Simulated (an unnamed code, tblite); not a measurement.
Species of one formula, C4H6CuN (singlet), each relaxed with r2SCAN-D4/def2-SVP in the unnamed code.

The xTB rows come from tblite. Correlated methods freeze 14 core orbitals.

A: At CCSD(T)/def2-SVP, MP2/def2-TZVP the test of the restricted singlet for broken spin symmetry was undecided. B: At CCSD(T)/def2-SVP, MP2/def2-TZVP the test of the restricted singlet for broken spin symmetry was undecided.

Other spin states weren't relaxed.

A:

```xyz
12

C     0.245    0.888   -0.356
C     1.576    2.990   -1.052
C    -1.652   -2.144    0.653
C    -1.124   -3.232    1.250
Cu   -0.685   -0.592    0.136
N     0.851    1.844   -0.672
H     0.903    3.720   -1.527
H     2.367    2.716   -1.766
H     2.039    3.454   -0.168
H    -2.742   -2.219    0.475
H    -0.055   -3.312    1.494
H    -1.723   -4.113    1.534
```

B:

Cartesian coordinates in Å:
```
C 0.7208 1.2991 -1.5143
C 1.2994 2.2755 -2.4108
C -1.2325 -1.9963 1.5049
C -1.0621 -2.0414 2.8419
Cu -0.4787 -0.7256 0.3436
N 0.2548 0.5126 -0.7934
H 0.9705 2.0835 -3.4436
H 2.3983 2.2221 -2.3739
H 0.9848 3.2904 -2.1227
H -1.8803 -2.7987 1.1050
H -0.4453 -1.3111 3.3848
H -1.5298 -2.8100 3.4786
```

Question: Estimate their order by electronic energy at ωB97X-V/def2-TZVP, counted from the lowest.

Answer: B (0.0) < A (14.6), in kcal/mol.

Question: Do the other levels pick the same lowest one?

Answer: Not HF/STO-3G. Energies above each level's lowest (kcal/mol):

```
              level     A     B
           GFN1-xTB  23.4   0.0
           GFN2-xTB   9.2   0.0
          HF/STO-3G   0.0  10.6
        HF/def2-SVP  17.3   0.0
       HF/def2-TZVP  17.7   0.0
    PBE-D4/def2-SVP  13.2   0.0
   PBE-D4/def2-TZVP  14.6   0.0
revPBE-D4/def2-TZVP  14.4   0.0
  BLYP-D4/def2-TZVP  15.1   0.0
r2SCAN-D4/def2-TZVP  14.8   0.0
   PBE0-D4/def2-SVP  14.1   0.0
  PBE0-D4/def2-TZVP  15.1   0.0
  ωB97X-V/def2-TZVP  14.6   0.0
       MP2/def2-SVP  15.7   0.0
      MP2/def2-TZVP  15.7   0.0
      CCSD/def2-SVP  16.6   0.0
   CCSD(T)/def2-SVP  15.2   0.0
```
Point groups (tolerance 0.1 Å): A Cs, B not assigned.

Timing (inputs of 12 atoms), wall time on Arm Neoverse V1: revPBE-D4/def2-TZVP single point in the unnamed code (2 runs), 3 to 3.1 s each on 4 threads; PBE-D4/def2-TZVP single point in the unnamed code (2 runs), 3.6 s each on 4 threads; wB97X-V/def2-TZVP single point in the unnamed code (2 runs), 12 s each on 4 threads. The hosts were shared, and the unnamed code was a development build.
